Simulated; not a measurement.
Results of a calculation; reference values are marked as such.
Nd4+, configuration [Xe] 4f2 (the NIST ground configuration).

Code: a radial shooting solver on a logarithmic mesh with Libxc functionals. Model: scalar-relativistic Kohn-Sham, PW91, spin-unpolarised, spherical densities, point nucleus.

Energy parts (eV):
total: -261834.84
kinetic: 278703.52
electron-nucleus: -633087.48
Hartree: 98577.54
exchange-correlation: -6028.41

Orbitals (lengths in bohr, moments of r in powers of bohr; r(max) is where P^2 peaks; r(90%) holds 90 % of the orbital's charge):
orbital	occ.	eigenvalue (eV)	<r^2>	<r>	r(90%)	r(max)
1s	2	-43458.74	0.0007598	0.02363	0.0426	0.01510
2s	2	-7072.934	0.01203	0.1010	0.156	0.08549
2p	6	-6328.183	0.009624	0.08880	0.145	0.06892
3s	2	-1576.957	0.08105	0.2664	0.391	0.2438
3p	6	-1342.134	0.08109	0.2645	0.396	0.2388
3d	10	-1016.250	0.06883	0.2418	0.377	0.1961
4s	2	-355.0719	0.4124	0.6047	0.868	0.5641
4p	6	-277.7579	0.4642	0.6392	0.928	0.5883
4d	10	-167.7323	0.5633	0.6975	1.05	0.6151
5s	2	-83.1274	2.183	1.397	1.99	1.282
5p	6	-62.6393	2.797	1.578	2.27	1.427
4f	2	-49.8726	1.011	0.9000	1.50	0.6358
5d	0	-36.2854	4.804	2.058	3.03	1.794
6s	0	-30.5436	9.913	2.992	4.16	2.879

The highest occupied level is 4f at -49.873 eV. The density falls to 0.001 e/bohr^3 at r = 3.23 bohr. Summed over all electrons, <r^2> = 33.83 bohr^2, which gives a Langevin (diamagnetic) susceptibility term of -26.8 x 10^-6 cm^3/mol.

The run behind this took 0.2 s of wall time on one thread of Arm Neoverse N1. The host was shared with other jobs, which can slow a run.
